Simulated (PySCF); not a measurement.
Quadrupolar nuclei of `CC(=O)[Si](C)([SiH3])[SiH3]` in NMR

Species: C₃H₁₂OSi₃.
Cartesian coordinates in Å at the GFN2-xTB level; atoms count from 1:
```xyz
19
C3H12OSi3 angstrom
C      2.2922   -0.2653   -0.9196
C      1.5126   -0.4104    0.3637
O      2.0283   -0.8032    1.3860
Si    -0.3727    0.0311    0.3092
C     -0.9082    0.0837    2.1432
Si    -0.6022    2.1514   -0.6436
Si    -1.3942   -1.7807   -0.7571
H      2.3721    0.7944   -1.1558
H      3.2896   -0.6892   -0.8228
H      1.7575   -0.7511   -1.7325
H     -0.6722   -0.8510    2.6451
H     -1.9778    0.2539    2.2396
H     -0.3965    0.8759    2.6841
H     -2.0088    2.5585   -0.6924
H      0.1162    3.2195    0.0599
H     -0.1141    2.1786   -2.0274
H     -2.8455   -1.5924   -0.8385
H     -1.1717   -3.0762   -0.1103
H     -0.9142   -1.9183   -2.1381
```

Computed at PBE0/pcSseg-1 (PySCF, non-relativistic):

```tsv
atom	environment	nucleus	spin I	Q (b)	CQ = χzz (MHz)	η
O3	carbonyl oxygen	17O	5/2	-0.0256	12.116	0.557
```

Problem. Which field gradients stand behind these couplings (CQ in MHz = 234.96 × Q in b × Vzz in au)?

Solution. Vxx = −Vzz(1 − η)/2 and Vyy = −Vzz(1 + η)/2, in au:

```
atom  Vxx (au)  Vyy (au)  Vzz (au)  Vzz (10²¹ V/m²)
  O3     0.446     1.568    -2.014           -19.57
```

Problem. Give the quadrupolar product PQ = |CQ|√(1 + η²/3), the quadrupolar frequency νQ = 3|CQ|/[2I(2I − 1)] and the Larmor frequency ν0 = |g| × 7.62259 MHz/T × B at 14.1 T, with g(17O) = −0.75752.

Solution. 
| atom | PQ (MHz) | νQ (MHz) | ν0 (MHz) | νQ/ν0 |
| --- | --- | --- | --- | --- |
| O3 | 12.73 | 1.817 | 81.42 | 0.022 |

For O3: PQ = 12.12 × 1.0505, νQ = 12.12 × 0.1500, ν0 = 5.7742 MHz/T × 14.1 T.

Problem. Second-order quadrupolar shift of the central transition's centre of gravity (half-integer spins, νQ < ν0/10) at 14.1 and 18.8 T.

Solution. δ = −(3/40)(PQ/ν0)² [I(I + 1) − 3/4]/[I²(2I − 1)²], in ppm:

| site | 14.1 T | 18.8 T |
| --- | --- | --- |
| 17O at O3 | -147 | -82.5 |

Isolated species at its GFN2-xTB geometry (one conformer only). GFN2-xTB bond lengths can be off by several hundredths of an ångström, more for odd bonds, and the gradients follow them. The small basis limits the accuracy of the gradients.

These values come from a run that also computed NMR shieldings. The run took 44 s (grids of density and orbitals included) on Arm Neoverse V1, one thread, shared host, and the process peaked at 0.89 GiB of memory.
